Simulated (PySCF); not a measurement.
Species: C₅H₁₃NSi.
SMILES: `CN[Si@H]1C[C@H](C)C1`

Torsions of this conformer, `[CH3:1][NH:2][Si@H:3]1[CH2:4][C@H:5]([CH3:6])[CH2:7]1`: C1–N2–Si3–C4 93°.

The closed-shell ground state was solved at several levels (PySCF, density fitting, gas phase, non-relativistic). One conformer (not necessarily the lowest) at the GFN2-xTB geometry, without solvent, vibrations or thermal averaging.

| level | basis functions | total energy (Eh) | HOMO (eV) | LUMO (eV) | gap (eV) | dipole (D) |
| --- | --- | --- | --- | --- | --- | --- |
| PBE0/pcSseg-1 | 191 | -542.1332 | -6.51 | 0.99 | 7.50 | 1.32 |
| PBE0/def2-SVPD | 248 | -541.9225 | -6.53 | 0.57 | 7.10 | 1.18 |

Task: Estimate the row for B3LYP/def2-SVPD, a basis of 248 functions; the other rows only guide the guess.

Result: Total energy -542.3707 Eh, HOMO -6.33 eV, LUMO 0.30 eV, gap 6.63 eV, dipole 1.19 D.

Task: Over all these levels, which gives the widest orbital gap and which the narrowest?

Result: PBE0/pcSseg-1 (global hybrid, 25 % exact exchange) has the widest, 7.50 eV, and B3LYP/def2-SVPD (global hybrid, 20 % exact exchange) the narrowest, 6.63 eV. Functional and basis both differ between the two, so the spread mixes both effects.

Task: How far do the dipole and the HOMO energy spread over the levels?

Result: The dipole runs from 1.18 to 1.32 D (mean 1.23 D) and the HOMO from -6.53 to -6.33 eV.

Wall-clock times with 20 atoms in the input: PBE0/pcSseg-1 NMR shielding, 27 s on one thread of Intel Xeon Platinum 8488C; TDDFT PBE0/def2-SVPD, 43 s on one thread of Intel Xeon Platinum 8488C; TDDFT B3LYP/def2-SVPD, 2.2 min on one thread of Intel Xeon at 2.5 GHz. The times give a sense of scale, and aren't a controlled comparison. The hosts were shared, so the times are rough.
